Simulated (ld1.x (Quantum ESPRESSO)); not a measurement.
## Pseudopotential generation for boron (B): RRKJ, BP86, non-relativistic.

B (Z = 5), norm-conserving RRKJ (Kleinman–Bylander form), made with ld1.x (Quantum ESPRESSO) 7.5 (BP86, non-relativistic). Core [He], reference 2s2 2p1. Waves: 2s (bound): rc 1.50 bohr; 2p (bound): rc 3.70 bohr. Local part: the p channel. Core correction: Bessel-smoothed model core inside 0.90 bohr. rho0 = 0.005.

Calculated quality:

- Cutoffs needed: 30 Ry and 40 Ry (the cutoffs (Ry, on a coarse ladder) from which the occupation-weighted sum of valence levels, in a spherical-Bessel basis at the reference potential, stays within 10 and 1 mRy of its value at 400 Ry)
- Ghost test: no extra level below or beside the all-electron valence levels (s, p, d, f tested) (spherical-Bessel basis up to 400 Ry, 20 bohr box)
- Largest excitation error: +515 meV (all-electron minus pseudo) for 2s1 2p0, out of 7 test configurations

Generation and tests took about 0.86 s on one core of a shared server CPU.
